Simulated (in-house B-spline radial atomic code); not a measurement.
Ionisation energies with and without relativity, with size and susceptibility from the Dirac run. Dirac energy differences include first-order Breit, QED and recoil terms. NIST's values go from ground level to ground level; the uncertainty of those that are theory runs from under 0.1 % in few-electron ions to several per cent in heavy many-electron ones. Computed with a radial B-spline atomic code at the basis-set limit: non-relativistic Hartree-Fock and Dirac-Hartree-Fock, averages of the configuration (point nuclei without relativity, finite nuclei with it).

For ions that NIST doesn't list, the configuration is carried over from the isoelectronic series.

| ion | configuration | configuration after | ionisation non-relativistic (eV) | ionisation Dirac Breit and QED (eV) | tabulated value (eV) | tabulated kind | radius at density 0.001 (bohr) | diamagnetic susceptibility (10⁻⁶ cm³/mol) |
| --- | --- | --- | --- | --- | --- | --- | --- | --- |
| N6+ | 1s1 | bare | 666.7 | 667.0 | 667.0461 | tabulated theory | 0.8283 | -0.048415 |
| Ni6+ | [Ar] 3d4 | [Ar] 3d3 | 130.9 | 130.3 | 132 | tabulated theory | 2.126 | -6.4242 |
| Kr6+ | [Ar] 3d10 4s2 | [Ar] 3d10 4s1 | 105.4 | 107.0 | 109.13 | tabulated theory | 2.62 | -8.5779 |
| Au6+ | [Xe] 4f14 5d5 | [Xe] 4f14 5d4 | 95.2 | 93.3 | 94 | tabulated theory | 2.807 | -21.844 |
| Es6+ | [Rn] 5f7 | [Rn] 5f6 | ? | ? | ? | tabulated theory | ? | ? |
| Db6+ | [Rn] 5f13 | [Rn] 5f12 | 120.2 | 105.1 | 98.9 | tabulated theory | 2.817 | -29.44 |
| Bh6+ | [Rn] 5f14 6d1 | [Rn] 5f14 | ? | ? | ? | semi-empirical | ? | ? |
| Fl6+ | [Rn] 5f14 6d6 7s2 | [Rn] 5f14 6d5 7s2 | - | 95.3 | - | - | 3.226 | -36.166 |

(1) Fill in the row of Es6+.

(2) Fill in the row of Bh6+.

Answers

(1) ionisation non-relativistic (eV): 105.7; ionisation Dirac Breit and QED (eV): 93.6; tabulated value (eV): 97; radius at density 0.001 (bohr): 2.973; diamagnetic susceptibility (10⁻⁶ cm³/mol): -30.979.

(2) ionisation non-relativistic (eV): 75.3; ionisation Dirac Breit and QED (eV): 72.5; tabulated value (eV): 74.9; radius at density 0.001 (bohr): 2.961; diamagnetic susceptibility (10⁻⁶ cm³/mol): -30.237.

Run times: 29 timed runs behind this took 0.01 to 1.9 s of wall time each (median 0.18 s), on one thread (processor not recorded).
